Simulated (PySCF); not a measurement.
**Es⁺ (einsteinium, charge +1) across methods**

[Rn] 5f11 7s1, one real determinant. All numbers are calculated (PySCF 2.14, the spin-free X2C one-electron Hamiltonian (Gaussian nucleus), in cc-pVDZ-X2C).

```tsv
method	E (hartree)	mean ε 5f α (eV)	mean ε 5f β (eV)	mean ε 7s α (eV)	Σ⟨r²⟩ (bohr²)	⟨S²⟩
r2SCAN	-33827.83	-12.052	-10.575	-9.899	68.20	6.002
PBE0	-33828.06	-14.011	-12.353	-10.317	68.17	6.001
UHF	-33818.32217	-19.569	-17.180	-11.439	68.92	6.003
LDA	-33809.65	-12.092	-10.549	-10.085	68.09	6.001
```

(1) Estimate the same row for PBE.

⟨L²⟩ = 34.02 against 42 for a pure I term, so this real determinant mixes terms. Spin-orbit coupling, absent here, splits the open shell strongly.

Answers

(1) E (hartree) = -33829.23; mean ε 5f α (eV) = -11.881; mean ε 5f β (eV) = -10.417; mean ε 7s α (eV) = -9.799; Σ⟨r²⟩ (bohr²) = 68.28; ⟨S²⟩ = 6.001.

Cost: 5 timed runs behind this took 3.1 to 24 s of wall time each (median 7.8 s), on one thread of Arm Neoverse V1. The hosts were shared with other jobs, which can slow a run. Work shared with other runs, such as the integrals, isn't counted.
